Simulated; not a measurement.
Relaxing a trial structure of C8H20O4W

The starting geometry of this gas-phase triplet was optimised with GFN2-xTB.

```xyz
33

C    -2.0126   -3.3714   -0.8620
C    -0.6731   -3.9126   -0.3595
C    -2.0356    0.2065   -1.5831
C    -2.2732    1.2384   -0.4727
C     0.9587    2.0474   -0.2350
C     1.0946    2.3474   -1.6920
C     0.0399   -1.2531    1.9581
C     0.3950   -0.1756    2.9715
O     0.2709   -2.8896   -0.3289
O    -0.8734   -0.5190   -1.3902
O     0.8816    0.7938    0.1681
O    -0.9487   -1.0160    1.1343
W     0.5633   -1.0399   -0.2681
H    -1.8691   -2.9578   -1.8620
H    -2.7663   -4.1553   -0.8967
H    -2.3434   -2.5763   -0.1896
H    -0.7897   -4.3292    0.6603
H    -0.3152   -4.7219   -1.0209
H    -2.9018   -0.4798   -1.6255
H    -1.9817    0.7286   -2.5584
H    -1.4543    1.9598   -0.4498
H    -3.2094    1.7652   -0.6454
H    -2.3200    0.7289    0.4895
H     1.2295    2.7982    0.5057
H     1.4296   -1.0794   -1.8144
H     0.5223    3.2325   -1.9709
H     0.7354    1.4794   -2.2539
H     2.1394    2.5308   -1.9664
H     2.1091   -1.3658    0.5400
H     0.0678   -2.2842    2.3725
H     1.4055   -0.3156    3.3506
H    -0.2985   -0.2230    3.8167
H     0.3095    0.8112    2.5111
```

Problem. Where would you expect an optimisation with PBE-D3(BJ)/def2-SVP to take it?

Solution. It rearranges, giving a structure given below by its coordinates. Distances that change by over a tenth: C7–W13 (2.30 → 3.06 Å). Contacts that open: W13–H29 (1.77 → 3.24 Å). Contacts that close: C7–H29 (2.51 → 1.11 Å).

The energy falls by 2.59 eV over 61 steps:

```
step  E − E(last) (eV)
   1             2.589
   8             1.635
  14             1.613
  21             1.590
  28             0.934
  34             0.306
  41             0.150
  48             0.033
  54             0.006
  61             0.000
```

Final geometry (Å):

```xyz
33

C    -2.5412   -3.5103   -0.7729
C    -1.0196   -3.4228   -0.8210
C    -2.3457    0.3528   -1.5808
C    -3.1061    0.4985   -0.2692
C     1.9890    1.9892   -0.3462
C     2.1098    2.3185   -1.7947
C     1.0961   -1.0410    2.2282
C     0.0024   -0.3041    2.9886
O    -0.5926   -2.2077   -1.4031
O    -0.9474    0.5581   -1.4042
O     1.3918    0.9338    0.0811
O     0.6218   -1.5181    0.9704
W     0.3594   -0.6585   -0.7221
H    -2.9744   -3.4082   -1.7887
H    -2.8651   -4.4853   -0.3542
H    -2.9636   -2.7060   -0.1361
H    -0.5946   -3.5230    0.2052
H    -0.6156   -4.2633   -1.4323
H    -2.5194   -0.6536   -2.0255
H    -2.6917    1.1155   -2.3130
H    -2.9377    1.4989    0.1779
H    -4.1952    0.3653   -0.4304
H    -2.7754   -0.2657    0.4659
H     2.4791    2.6256    0.4208
H     1.7099   -0.8061   -1.7821
H     1.1405    2.1602   -2.3145
H     2.8448    1.6431   -2.2945
H     2.4485    3.3618   -1.9451
H     1.9742   -0.3759    2.0768
H     1.4355   -1.9336    2.7990
H     0.3644    0.0153    3.9873
H    -0.8857   -0.9527    3.1319
H    -0.3099    0.6023    2.4306
```

No frequencies were run, so the end isn't proven a minimum. Open shells are spin-unrestricted. The triplet needn't be the ground state. Atoms past krypton carry core potentials, without spin–orbit terms. Run with an electronic-structure code, 8.2 min on 8 threads of Intel(R) Xeon(R) Platinum 8488C (Sapphire Rapids), with other jobs on the host.
